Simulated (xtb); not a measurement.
C₂H₅O₂ (SMILES CC(O)=[OH+]), charge +1, singlet, geometry from GFN2-xTB; GFN2-xTB (xtb).

This input is right and runs as meant.

The xtb input:
```
$ xtb mol.xyz --gfn 2 --chrg 1 --uhf 0 --json

# file mol.xyz
9

C     -0.05075687     0.03312616    -0.00106988
O      0.11377432     1.30478316    -0.05777828
O     -1.23877575    -0.41055690     0.02708311
H     -1.95695509     0.25637179     0.00329567
C      1.04903561    -0.93384435     0.03298616
H      2.03083415    -0.46821058     0.00540150
H      0.96274621    -1.55815232     0.92681972
H      0.94995395    -1.63357894    -0.80169884
H      1.02375979     1.65406907    -0.07975445
```

It converges to -14.51049 Eh.

Edit:
```diff
-C     -0.05075687     0.03312616    -0.00106988
+C    -0,05075687    0.03312616   -0.00106988
```

Problem. What does the program do after this edit?

Solution. A coordinate of atom 1 has a decimal comma. The run ends without an error, but with the wrong result: -14.50742 Eh against -14.51049 Eh for the correct input (1.92 kcal/mol). Signs: gap 5.22 eV in place of 5.28 eV; gradient norm 0.073 Eh/bohr in place of 0.000 Eh/bohr.

Edit:
```diff
-$ xtb mol.xyz --gfn 2 --chrg 1 --uhf 0 --json
+$ xtb mol.xyz --gfn 2 --chrg 1 --uhf 0 --iterations 3 --json
```

Problem. What happens when this is run?

Solution. --iterations 3 is too few SCF cycles. The run doesn't converge: `-1- scf: Self consistent charge iterator did not converge`.

Edit:
```diff
-$ xtb mol.xyz --gfn 2 --chrg 1 --uhf 0 --json
+$ xtb mol.xyz --gfn 2 --chrg 1 --uhf 0 --alpb eher --json
```

Problem. Predict the outcome of the edited job.

Solution. The solvent name is misspelt. The program stops before any SCF cycle: `-1- solv_model_loadInternalParam: solvent: 'eher' is not parametrized`.

Edit:
```diff
 # file mol.xyz
-9
+10
```

Problem. What does the program do after this edit?

Solution. The first line of the XYZ file counts one atom too many. The program stops before any SCF cycle: `-1- Error: Atom number missmatch in xyz file`.
